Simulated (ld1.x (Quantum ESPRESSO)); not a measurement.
Scattering properties, PAW potential for Al

- Element: aluminium (Al)
- Generator: ld1.x (Quantum ESPRESSO) 7.5
- Type: PAW
- Functional: PBE
- Relativity: scalar-relativistic
- Frozen core: [Ne]
- Valence charge: 3
- Reference configuration: 3s1 3p0 (charge +2)
- Partial waves: 3s (bound): rcut 1.75, rcutus 2.35 bohr; 3s channel at 3.4 Ry: rcut 1.75, rcutus 2.35 bohr; 3p (bound, empty): rcut 1.90, rcutus 2.45 bohr; 3p channel at 1.35 Ry: rcut 1.90, rcutus 2.45 bohr; 3d channel at 0.05 Ry: rc 2.20 bohr
- Local potential: the d channel
- Core correction: a·sin(br)/r model core, default radius (ld1.x builds one for every PAW set, though the input has nlcc=.false.)
- Augmentation charge: PSQ, inside the norm-conserving radii

The phase is arctan(r·u′/u) with u = r·R(r), unwrapped; energies in Ry, scanned from -4 to 5 Ry. A pole is an energy at which the radial function vanishes at the test radius. The pseudo phase is shifted by a multiple of π to meet the all-electron one at the reference energy, and phase errors are pseudo minus all-electron; the curves can meet again beyond the range given. Levels narrower than the energy grid can be missing from the lists of poles.

| channel | radius (bohr) | reference energy (Ry) | poles, all-electron | poles, pseudo | unbroken range about the reference energy with phases within 0.05 rad | phase error 1 Ry above the reference energy (rad) |
| --- | --- | --- | --- | --- | --- | --- |
| s | 2.66 | -1.75 | -0.74 | -0.75 | the whole range | -0.002 |
| p | 2.66 | -1.26 | 0.05 | 0.05 | below 2.7 | -0.000 |
| d | 2.66 | 0.05 | 0.83 | 0.84 | below 2.5 | +0.003 |

Phases in the s channel:

```csv
E (Ry),all-electron,pseudo
-4.00,1.292,1.291
-3.52,1.242,1.241
-3.04,1.153,1.152
-2.56,0.942,0.940
-2.08,0.087,0.085
-1.60,-1.153,-1.154
-1.12,-1.467,-1.468
-0.64,-1.591,-1.593
-0.16,-1.671,-1.673
0.32,-1.742,-1.745
0.80,-1.827,-1.832
1.28,-1.960,-1.969
1.76,-2.250,-2.270
2.24,-3.090,-3.122
2.72,-4.030,-4.037
3.20,-4.361,-4.361
3.68,-4.499,-4.499
4.16,-4.574,-4.577
4.64,-4.624,-4.629
```

Timing: the calculation behind this took 1.1 s of wall time on one thread (processor not recorded).
